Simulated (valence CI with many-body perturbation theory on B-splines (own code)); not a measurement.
Forbidden lines of Cn³⁰⁺

Level of theory: configuration interaction combined with many-body perturbation theory (CI+MBPT): four valence electrons over a frozen Dirac-Fock core [Xe] 4f14 5d10, radial functions for each j: 7 s, 7 p, 7 d, 7 f, 4 g, 2 h, with the one-electron correlation potential Σ1 (screened to all orders), the two-electron term Σ2, the three-electron term Σ3, Breit, model QED; selected single and double excitations, second order for the rest, scaled by the run's own slope (own B-spline code, finite nucleus).

The last digits are not significant, and no measured levels were compared; by estimate large intervals hold to a few tenths of a per cent, small ones and those within an open d or f shell to about a per cent. The start configuration was taken from a lighter ion of the sequence.

Lines 51 to 100 of 120 in falling wavelength, among levels below 42.384 eV, chosen from the decays that carry over 1 % of a level's rate. Wavelengths and rates use the calculated energies. S is in atomic units (e²a₀⁴ for E2 and M2, e²a₀⁶ for E3), for M1 in squared Bohr magnetons. Weak lines are less certain than strong ones. Lines between different terms over intervals too small for the method are left out, as are lines whose strength nearly cancels.

Levels are named by their leading jj configuration (3d3/2^4 stands for four electrons in 3d with j = 3/2), which in mixed levels can hold well under half, so a name can repeat and another be missing. Letters in brackets count levels of one name in rising energy.

| λ vac (nm) | Upper | Lower | Type | A (s⁻¹) | S (a.u.) |
| --- | --- | --- | --- | --- | --- |
| 176.3 | (5f5/2^2 5f7/2^2) J=3 [a] | (5f5/2^3 5f7/2) J=2 [b] | M1 | 5.39e+02 | 7.67e-01 |
| 176.3 | (5f5/2^2 5f7/2 6s) J=5 [a] | (5f5/2^3 6s) J=5 | M1 | 1.71e+02 | 3.81e-01 |
| 176.2 | (5f5/2^3 5f7/2) J=3 [a] | (5f5/2^4) J=2 | M1 | 4.07e+02 | 5.78e-01 |
| 173.6 | (5f5/2^3 5f7/2) J=2 [a] | (5f5/2^4) J=2 | M1 | 2.62e+03 | 2.54e+00 |
| 173.2 | (5f5/2^2 5f7/2^2) J=4 [a] | (5f5/2^3 5f7/2) J=3 [b] | M1 | 3.67e+02 | 6.37e-01 |
| 173.0 | (5f5/2^3 5f7/2) J=5 [c] | (5f5/2^3 5f7/2) J=6 [a] | M1 | 6.55e+01 | 1.38e-01 |
| 172.1 | (5f5/2^2 5f7/2^2) J=4 [b] | (5f5/2^3 5f7/2) J=5 [b] | M1 | 5.32e+02 | 9.06e-01 |
| 171.2 | (5f5/2^2 5f7/2^2) J=7 [a] | (5f5/2^3 5f7/2) J=6 [a] | M1 | 4.02e+03 | 1.12e+01 |
| 168.5 | (5f5/2^2 5f7/2^2) J=8 [a] | (5f5/2^3 5f7/2) J=7 | M1 | 1.77e+03 | 5.33e+00 |
| 167.2 | (5f5/2^3 5f7/2) J=3 [b] | (5f5/2^4) J=2 | M1 | 5.82e+03 | 7.07e+00 |
| 164.5 | (5f5/2^2 5f7/2^2) J=4 [a] | (5f5/2^3 5f7/2) J=3 [a] | M1 | 2.67e+03 | 3.96e+00 |
| 164.4 | (5f5/2^2 5f7/2^2) J=1 [a] | (5f5/2^3 5f7/2) J=2 [b] | M1 | 3.23e+03 | 1.60e+00 |
| 163.6 | (5f5/2^2 5f7/2^2) J=2 [a] | (5f5/2^3 5f7/2) J=3 [b] | M1 | 2.05e+03 | 1.66e+00 |
| 162.6 | (5f5/2^2 5f7/2^2) J=5 [b] | (5f5/2^3 5f7/2) J=5 [b] | M1 | 2.15e+03 | 3.77e+00 |
| 159.6 | (5f5/2^2 5f7/2^2) J=3 [a] | (5f5/2^3 5f7/2) J=3 [b] | M1 | 1.18e+02 | 1.25e-01 |
| 158.9 | (5f5/2^2 5f7/2^2) J=2 [b] | (5f5/2^3 5f7/2) J=2 [b] | M1 | 4.51e+03 | 3.35e+00 |
| 157.8 | (5f5/2^2 5f7/2^2) J=6 [b] | (5f5/2^3 5f7/2) J=5 [b] | M1 | 1.80e+03 | 3.41e+00 |
| 156.2 | (5f5/2^3 5f7/2) J=5 [c] | (5f5/2^3 5f7/2) J=4 [a] | M1 | 3.21e+02 | 4.99e-01 |
| 155.8 | (5f5/2^2 5f7/2^2) J=2 [a] | (5f5/2^3 5f7/2) J=3 [a] | M1 | 1.69e+03 | 1.18e+00 |
| 154.2 | (5f5/2^2 5f7/2^2) J=3 [a] | (5f5/2^3 5f7/2) J=2 [a] | M1 | 5.12e+03 | 4.87e+00 |
| 152.9 | (5f5/2^3 5f7/2) J=3 [c] | (5f5/2^3 5f7/2) J=4 [a] | M1 | 2.27e+01 | 2.10e-02 |
| 152.2 | (5f5/2^2 5f7/2^2) J=3 [a] | (5f5/2^3 5f7/2) J=3 [a] | M1 | 2.96e+03 | 2.71e+00 |
| 152.1 | (5f5/2^3 5f7/2) J=2 [b] | (5f5/2^4) J=2 | M1 | 1.05e+03 | 6.86e-01 |
| 149.4 | (5f5/2^3 5f7/2) J=4 [c] | (5f5/2^3 5f7/2) J=5 [a] | M1 | 2.73e+01 | 3.04e-02 |
| 149.4 | (5f5/2^2 5f7/2 6s) J=1 [a] | (5f5/2^3 6s) J=1 | M1 | 3.41e+03 | 1.27e+00 |
| 149.2 | (5f5/2^3 5f7/2) J=4 [a] | (5f5/2^4) J=4 | M1 | 5.05e+03 | 5.60e+00 |
| 148.8 | (5f5/2^2 5f7/2^2) J=6 [a] | (5f5/2^3 5f7/2) J=5 [a] | M1 | 1.04e+04 | 1.65e+01 |
| 147.7 | (5f5/2^2 5f7/2^2) J=5 [a] | (5f5/2^3 5f7/2) J=6 [a] | M1 | 2.84e+02 | 3.73e-01 |
| 145.2 | (5f5/2^2 5f7/2^2) J=2 [b] | (5f5/2^3 5f7/2) J=3 [b] | M1 | 8.88e+02 | 5.04e-01 |
| 144.2 | (5f5/2^2 5f7/2 6s) J=5 [a] | (5f5/2^3 6s) J=4 | M1 | 6.71e+03 | 8.21e+00 |
| 143.4 | (5f5/2^2 5f7/2^2) J=2 [c] | (5f5/2^3 5f7/2) J=2 [b] | M1 | 7.98e+02 | 4.36e-01 |
| 141.2 | (5f5/2^2 5f7/2^2) J=9 | (5f5/2^3 5f7/2) J=8 | M1 | 4.41e+03 | 8.74e+00 |
| 140.9 | (5f5/2^2 5f7/2^2) J=4 [a] | (5f5/2^3 5f7/2) J=4 [a] | M1 | 7.05e+03 | 6.58e+00 |
| 140.7 | (5f5/2^2 5f7/2^2) J=2 [a] | (5f5/2^3 5f7/2) J=1 [a] | M1 | 6.56e+03 | 3.39e+00 |
| 140.6 | (5f5/2^2 5f7/2^2) J=2 [b] | (5f5/2^3 5f7/2) J=2 [a] | M1 | 2.34e+03 | 1.21e+00 |
| 138.3 | (5f5/2^2 5f7/2^2) J=4 [b] | (5f5/2^3 5f7/2) J=3 [b] | M1 | 1.94e+03 | 1.71e+00 |
| 138.1 | (5f5/2^3 5f7/2) J=6 [b] | (5f5/2^3 5f7/2) J=5 [a] | M1 | 7.60e+02 | 9.64e-01 |
| 135.2 | (5f5/2^2 5f7/2^2) J=5 [a] | (5f5/2^3 5f7/2) J=4 [a] | M1 | 5.63e+03 | 5.68e+00 |
| 133.3 | (5f5/2^2 5f7/2 6s) J=5 [b] | (5f5/2^3 6s) J=5 | M1 | 3.97e+03 | 3.83e+00 |
| 132.7 | (5f5/2^2 5f7/2^2) J=4 [b] | (5f5/2^3 5f7/2) J=3 [a] | M1 | 1.91e+03 | 1.49e+00 |
| 132.6 | (5f5/2^2 5f7/2^2) J=8 [b] | (5f5/2^3 5f7/2) J=7 | M1 | 2.24e+03 | 3.28e+00 |
| 132.2 | (5f5/2^2 5f7/2^2) J=2 [c] | (5f5/2^3 5f7/2) J=3 [b] | M1 | 1.76e+03 | 7.55e-01 |
| 131.8 | (5f5/2^2 5f7/2^2) J=3 [a] | (5f5/2^3 5f7/2) J=4 [a] | M1 | 3.49e+02 | 2.07e-01 |
| 130.4 | (5f5/2^2 5f7/2^2) J=1 [a] | (5f5/2^3 5f7/2) J=1 [a] | M1 | 3.55e+03 | 8.74e-01 |
| 130.0 | (5f5/2^3 5f7/2) J=5 [c] | (5f5/2^3 5f7/2) J=5 [a] | M1 | 1.88e+02 | 1.69e-01 |
| 129.5 | (5f5/2^3 5f7/2) J=3 [a] | (5f5/2^4) J=4 | M1 | 1.67e+03 | 9.43e-01 |
| 128.4 | (5f5/2^2 5f7/2^2) J=2 [c] | (5f5/2^3 5f7/2) J=2 [a] | M1 | 2.81e+03 | 1.10e+00 |
| 127.0 | (5f5/2^2 5f7/2^2) J=2 [c] | (5f5/2^3 5f7/2) J=3 [a] | M1 | 2.78e+03 | 1.06e+00 |
| 125.1 | (5f5/2^2 5f7/2^2) J=6 [b] | (5f5/2^3 5f7/2) J=7 | M1 | 7.47e+01 | 7.05e-02 |
| 124.5 | (5f5/2^3 5f7/2) J=3 [b] | (5f5/2^4) J=4 | M1 | 4.36e+02 | 2.18e-01 |

The run behind this needed 4.1 min (wall time) on one thread of Intel Xeon at 2.3 GHz. The host was shared, so the time is rough.
